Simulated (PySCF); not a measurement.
Geometry (Å), atoms numbered from 1 in this order:
```xyz
25

W    -0.771   -0.766   -0.771
C    -0.779   -0.771    1.342
N    -0.800   -0.793    2.518
C    -0.856   -0.866    3.914
H    -0.621   -1.886    4.257
H    -1.862   -0.602    4.275
H    -0.132   -0.171    4.369
C    -0.755   -0.762   -2.811
O    -0.743   -0.761   -3.963
C     1.341   -0.768   -0.767
N     2.517   -0.790   -0.786
C     3.913   -0.862   -0.857
H     4.265   -0.548   -1.853
H     4.256   -1.894   -0.678
H     4.376   -0.207   -0.103
C    -2.811   -0.763   -0.773
O    -3.964   -0.762   -0.774
C    -0.775    1.347   -0.772
N    -0.798    2.523   -0.787
C    -0.880    3.918   -0.854
H    -1.908    4.255   -0.644
H    -0.598    4.274   -1.858
H    -0.205    4.384   -0.119
C    -0.764   -2.806   -0.767
O    -0.756   -3.958   -0.768
```

- PBE0-D3(BJ)/def2-SVP geometry
- shielding tensors at PBE0/pcSseg-1 (def2-TZVP on W) (GIAO)
- program: PySCF 2.14.0 with density-fitted response routines
- gas phase, one computed conformer, scalar relativity only through the core potential, equivalent nuclei averaged

Chemical shifts δ = σref − σ; ¹³C (σ = 184.41 ppm), ¹H (σ = 31.27 ppm) against TMS; ¹⁵N (σ = 265.67 ppm) vs NH3; H2O for ¹⁷O (σ = 334.56 ppm), all at this level.

```
                           atoms  nucleus  count  δ (ppm)
                      O9/O17/O25      ¹⁷O      3        ?
H5/H6/H7/H13/H14/H15/H21/H22/H23       ¹H      9     3.24
                      C4/C12/C20      ¹³C      3     26.5
                      C8/C16/C24      ¹³C      3    218.1
                      N3/N11/N19      ¹⁵N      3    169.6
                      C2/C10/C18      ¹³C      3        ?
```

**Question.** Fill in the missing shifts.

**Answer.** 
- C2/C10/C18: 177.8 ppm, carbon bonded to N, W
- O9/O17/O25: 402.9 ppm, oxygen bonded to C

W is described by an effective core potential, so it has no shielding of its own here; spin–orbit effects on the atoms bonded to it, which can be large, are absent, and the values of these neighbours are rough. Shifts are as computed, not scaled to solution data. Of 1313 compounds with measured shifts, 239 miss one by over three times the rms of a fit or turn the order of signals round; such compounds aren't used in these exercises. Unscaled 17O shifts of doubly bonded oxygen tend to come out too high, by tens of ppm or more. Experimental scales use liquid or dissolved standards, which lie at an offset from isolated NH3 (liquid NH3: subtract about 20 ppm) and H2O (liquid H2O: subtract about 36 ppm). Unscaled 15N shifts of sp2 nitrogen come out 20 to 40 ppm too high even then.

The PBE0/pcSseg-1 W:def2-TZVP NMR shielding run behind this (25 atoms in its input) needed 2 min (wall time) on 2 threads of Intel Xeon Platinum 8488C, with a peak memory of 3.2 GiB. The host was shared, so the time is rough.
